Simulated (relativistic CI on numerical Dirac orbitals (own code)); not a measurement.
**Electric-dipole transitions in Lv XL**

Calculated at this level of theory: Dirac-Coulomb-Breit CI, orbitals from a KLI potential per configuration, model QED, unscaled Slater integrals (own radial code, finite nucleus).

Configurations in the expansion (outside the closed core [Kr] 4d10): 4f¹⁴5s²5p⁶5d⁹, 4f¹⁴5s²5p⁶5d⁸5f, 4f¹⁴5s²5p⁵5d¹⁰, 4f¹⁴5s²5p⁶5d⁸6s, 4f¹⁴5s²5p⁶5d⁸5g, 4f¹⁴5s²5p⁵5d⁹5f, 4f¹⁴5s5p⁶5d¹⁰, 4f¹⁴5s²5p⁶5d⁷5f6s, 4f¹⁴5s²5p⁶5d⁸6p, 4f¹⁴5s²5p⁵5d⁹5g, 4f¹⁴5s5p⁶5d⁹5f, 4f¹⁴5s²5p⁶5d⁷6s6p, 4f¹⁴5s²5p⁶5d⁷5f5g, 4f¹⁴5s²5p⁵5d⁹6s, 4f¹⁴5s²5p⁶5d⁸6f, 4f¹⁴5s²5p⁶5d⁸7p, 4f¹³5s²5p⁶5d¹⁰, 4f¹⁴5p⁶5d¹⁰5f, 4f¹⁴5p⁶5d¹⁰6p, 4f¹⁴5s²5p⁶5d⁷6s², 4f¹⁴5s²5p⁶5d⁶5f6s², 4f¹⁴5s²5p⁶5d⁶5g6s², 4f¹⁴5s²5p⁵5d⁷5f6s², 4f¹⁴5p⁶5d¹⁰6s, 4f¹⁴5p⁵5d¹⁰5f6s, 4f¹⁴5p⁶5d¹⁰5g, 4f¹⁴5p⁵5d¹⁰5f5g, 4f¹⁴5p⁶5d⁹6s², 4f¹⁴5p⁶5d⁸5f6s², 4f¹⁴5p⁵5d¹⁰6s², 4f¹⁴5p⁶5d⁸5g6s², 4f¹⁴5p⁵5d⁹5f6s². Double excitations out of closed p, d and f shells are left out; levels of such configurations are missing from the list, as are those of other unlisted configurations, and high levels can miss mixing partners.

| λ vac (nm) | Lower | Upper | A (s⁻¹) | gf | Branching (%) |
| --- | --- | --- | --- | --- | --- |
| 2.4615 | 4f¹⁴5s²5p⁶5d⁹ ²D5/2 [1] | 4f¹⁴5s²5p⁵5d⁹6s ²F°7/2 [235] | 3.29e+12 | 2.39e+00 | 98.3 |
| 2.6707 | 4f¹⁴5s²5p⁶5d⁹ ²D5/2 [1] | 4f¹⁴5s²5p⁶5d⁸6p ²P°3/2 [142] | 3.38e+12 | 1.44e+00 | 85.0 |
| 2.6744 | 4f¹⁴5s²5p⁶5d⁹ ²D3/2 [2] | 4f¹⁴5s²5p⁶5d⁸6p ²F°5/2 [266] | 2.85e+12 | 1.83e+00 | 76.6 |
| 2.6821 | 4f¹⁴5s²5p⁶5d⁹ ²D5/2 [1] | 4f¹⁴5s²5p⁶5d⁸6p ²D°5/2 [138] | 2.18e+12 | 1.41e+00 | 78.9 |
| 2.6914 | 4f¹⁴5s²5p⁶5d⁹ ²D5/2 [1] | 4f¹⁴5s²5p⁶5d⁸6p ²D°5/2 [135] | 2.28e+12 | 1.48e+00 | 79.5 |
| 2.6934 | 4f¹⁴5s²5p⁶5d⁹ ²D5/2 [1] | 4f¹⁴5s²5p⁶5d⁸6p ²F°7/2 [133] | 1.60e+12 | 1.39e+00 | 73.2 |
| 3.2197 | 4f¹⁴5s²5p⁶5d⁹ ²D5/2 [1] | 4f¹⁴5s²5p⁶5d⁸6p ²F°7/2 [113] | 3.74e+12 | 4.64e+00 | 99.2 |
| 3.2204 | 4f¹⁴5s²5p⁶5d⁹ ²D5/2 [1] | 4f¹⁴5s²5p⁶5d⁸6p ²P°3/2 [112] | 3.65e+12 | 2.27e+00 | 99.1 |
| 3.2362 | 4f¹⁴5s²5p⁶5d⁹ ²D3/2 [2] | 4f¹⁴5s²5p⁶5d⁸6p ²D°3/2 [115] | 5.56e+12 | 3.49e+00 | 99.4 |
| 3.2396 | 4f¹⁴5s²5p⁶5d⁹ ²D5/2 [1] | 4f¹⁴5s²5p⁶5d⁸6p ²D°5/2 [110] | 2.95e+12 | 2.79e+00 | 99.0 |
| 4.0607 | 4f¹⁴5s²5p⁶5d⁹ ²D5/2 [1] | 4f¹⁴5s²5p⁶5d⁸5f ²P°3/2 [77] | 1.22e+13 | 1.21e+01 | 99.9 |
| 4.0752 | 4f¹⁴5s²5p⁶5d⁹ ²D5/2 [1] | 4f¹⁴5s²5p⁶5d⁸5f ²F°7/2 [76] | 1.20e+13 | 2.39e+01 | 100.0 |
| 4.0846 | 4f¹⁴5s²5p⁶5d⁹ ²D3/2 [2] | 4f¹⁴5s²5p⁶5d⁸5f ²F°5/2 [102] | 1.26e+13 | 1.88e+01 | 100.0 |
| 4.0969 | 4f¹⁴5s²5p⁶5d⁹ ²D5/2 [1] | 4f¹⁴5s²5p⁶5d⁸5f ²D°5/2 [75] | 1.09e+13 | 1.65e+01 | 99.9 |
| 4.1657 | 4f¹⁴5s²5p⁶5d⁹ ²D3/2 [2] | 4f¹⁴5s²5p⁶5d⁸5f ²D°3/2 [101] | 9.81e+12 | 1.02e+01 | 100.0 |
| 4.4471 | 4f¹⁴5s²5p⁶5d⁹ ²D3/2 [2] | 4f¹⁴5s²5p⁶5d⁸5f ²P°1/2 [88] | 4.69e+12 | 2.78e+00 | 100.0 |
| 4.6498 | 4f¹⁴5s²5p⁶5d⁸5f ⁴D°5/2 [3] | 4f¹⁴5s²5p⁵5d⁹5f ⁴D3/2 [179] | 1.80e+12 | 2.34e+00 | 37.5 |
| 4.6609 | 4f¹⁴5s²5p⁶5d⁸5f ⁴D°5/2 [3] | 4f¹⁴5s²5p⁵5d⁹5f ⁴F5/2 [177] | 1.01e+12 | 1.98e+00 | 26.4 |
| 4.6619 | 4f¹⁴5s²5p⁶5d⁸5f ⁴P°3/2 [4] | 4f¹⁴5s²5p⁵5d⁹5f ⁴D3/2 [179] | 1.52e+12 | 1.98e+00 | 31.5 |
| 4.6986 | 4f¹⁴5s²5p⁶5d⁸5f ⁴P°3/2 [4] | 4f¹⁴5s²5p⁵5d⁹5f ⁴P1/2 [172] | 3.29e+12 | 2.18e+00 | 78.3 |
| 4.7602 | 4f¹⁴5s²5p⁶5d⁸5f ⁴G°9/2 [7] | 4f¹⁴5s²5p⁶5d⁸5g ²G9/2 [175] | 7.54e+11 | 2.56e+00 | 22.1 |
| 4.7825 | 4f¹⁴5s²5p⁶5d⁸5f ⁴H°11/2 [9] | 4f¹⁴5s²5p⁶5d⁸5g ²G9/2 [175] | 1.05e+12 | 3.60e+00 | 30.7 |
| 4.8111 | 4f¹⁴5s²5p⁶5d⁸5f ²I°13/2 [6] | 4f¹⁴5s²5p⁶5d⁸5g ²H11/2 [167] | 7.90e+11 | 3.29e+00 | 27.0 |
| 4.8220 | 4f¹⁴5s²5p⁶5d⁸5f ⁴G°9/2 [7] | 4f¹⁴5s²5p⁶5d⁸5g ²H11/2 [167] | 7.61e+11 | 3.18e+00 | 26.0 |
| 4.8429 | 4f¹⁴5s²5p⁶5d⁸5f ⁴H°13/2 [19] | 4f¹⁴5s²5p⁵5d⁹5f ⁴G11/2 [188] | 1.45e+12 | 6.13e+00 | 38.2 |
| 4.8449 | 4f¹⁴5s²5p⁶5d⁸5f ⁴H°11/2 [9] | 4f¹⁴5s²5p⁶5d⁸5g ²H11/2 [167] | 9.69e+11 | 4.09e+00 | 33.1 |
| 4.8782 | 4f¹⁴5s²5p⁶5d⁸5f ⁴I°15/2 [15] | 4f¹⁴5s²5p⁵5d⁹5f ⁴H13/2 [183] | 1.96e+12 | 9.79e+00 | 54.0 |
| 4.8932 | 4f¹⁴5s²5p⁶5d⁸5f ²G°7/2 [10] | 4f¹⁴5s²5p⁶5d⁸5g ²H9/2 [165] | 8.94e+11 | 3.21e+00 | 43.4 |
| 4.9053 | 4f¹⁴5s²5p⁶5d⁸5f ²H°9/2 [12] | 4f¹⁴5s²5p⁶5d⁸5g ²I11/2 [168] | 1.23e+12 | 5.31e+00 | 53.4 |
| 4.9123 | 4f¹⁴5s²5p⁶5d⁸5f ⁴H°11/2 [9] | 4f¹⁴5s²5p⁶5d⁸5g ²I13/2 [163] | 8.46e+11 | 4.28e+00 | 49.1 |
| 4.9512 | 4f¹⁴5s²5p⁶5d⁹ ²D3/2 [2] | 4f¹⁴5s²5p⁶5d⁸5f ²D°3/2 [73] | 1.12e+12 | 1.65e+00 | 92.4 |
| 4.9569 | 4f¹⁴5s²5p⁶5d⁸5f ²H°11/2 [21] | 4f¹⁴5s²5p⁵5d⁹5f ⁴H13/2 [183] | 9.49e+11 | 4.90e+00 | 26.1 |
| 4.9575 | 4f¹⁴5s²5p⁶5d⁸5f ²I°13/2 [6] | 4f¹⁴5s²5p⁶5d⁸5g ²K15/2 [151] | 1.40e+12 | 8.23e+00 | 93.3 |
| 4.9815 | 4f¹⁴5s²5p⁶5d⁸5f ²F°7/2 [27] | 4f¹⁴5s²5p⁵5d⁹5f ²G9/2 [201] | 1.92e+12 | 7.14e+00 | 55.0 |
| 4.9842 | 4f¹⁴5s²5p⁶5d⁸5f ⁴G°11/2 [23] | 4f¹⁴5s²5p⁵5d⁹5f ⁴G11/2 [188] | 1.23e+12 | 5.50e+00 | 32.4 |
| 5.0304 | 4f¹⁴5s²5p⁶5d⁹ ²D3/2 [2] | 4f¹⁴5s²5p⁶5d⁸5f ⁴G°5/2 [72] | 8.04e+11 | 1.83e+00 | 77.2 |
| 5.0369 | 4f¹⁴5s²5p⁶5d⁹ ²D5/2 [1] | 4f¹⁴5s²5p⁶5d⁸5f ²G°7/2 [29] | 7.66e+11 | 2.33e+00 | 100.0 |
| 5.0390 | 4f¹⁴5s²5p⁶5d⁹ ²D5/2 [1] | 4f¹⁴5s²5p⁶5d⁸5f ²F°5/2 [28] | 8.10e+11 | 1.85e+00 | 100.0 |
| 5.0508 | 4f¹⁴5s²5p⁶5d⁸5f ²I°13/2 [6] | 4f¹⁴5s²5p⁵5d⁹5f ²H11/2 [146] | 1.28e+12 | 5.86e+00 | 84.5 |
| 5.0618 | 4f¹⁴5s²5p⁶5d⁸5f ²G°9/2 [22] | 4f¹⁴5s²5p⁶5d⁸5g ²H11/2 [178] | 1.04e+12 | 4.81e+00 | 35.3 |
| 5.0941 | 4f¹⁴5s²5p⁶5d⁸5f ⁴H°13/2 [19] | 4f¹⁴5s²5p⁶5d⁸5g ⁴I15/2 [164] | 1.20e+12 | 7.50e+00 | 65.6 |
| 5.1299 | 4f¹⁴5s²5p⁶5d⁸5f ⁴G°11/2 [23] | 4f¹⁴5s²5p⁶5d⁸5g ⁴H13/2 [173] | 1.18e+12 | 6.53e+00 | 65.0 |
| 5.1590 | 4f¹⁴5s²5p⁶5d⁸5f ⁴I°15/2 [15] | 4f¹⁴5s²5p⁶5d⁸5g ⁴K17/2 [154] | 1.35e+12 | 9.73e+00 | 100.0 |
| 5.1663 | 4f¹⁴5s²5p⁶5d⁸5f ⁴G°9/2 [7] | 4f¹⁴5s²5p⁵5d⁹5f ⁴F7/2 [132] | 8.54e+11 | 2.73e+00 | 65.4 |
| 5.3294 | 4f¹⁴5s²5p⁶5d⁸5f ²I°13/2 [6] | 4f¹⁴5s²5p⁵5d⁹5f ²I13/2 [121] | 3.77e+11 | 2.25e+00 | 82.3 |

Terms are leading LS components. Brackets give the number of a level in order of energy, since labels repeat. The list gives strong lines, with weight on those to low levels, without lines whose two gauges differ by over a factor of 2.5, among the lowest 400 of 6510 levels, so that lines to higher ones, which can be the strongest, are missing. Levels whose partners in the same complex of configurations lie outside the list can be far off, and so can their lines. Rates are taken at the computed energies, electric ones in the length gauge.

At this charge energies of transitions that change n are usually good to better than 1 %, and those within a shell (Δn = 0) to a few per cent.

LS names give the leading component of a level, which can be under half, so a name can repeat, a term be missing and a line seem to break the LS rules.

Run time: the run behind this took 13 s of wall time on one thread of Intel Xeon Platinum 8375C (Ice Lake). The host was shared with other jobs, which can slow a run.
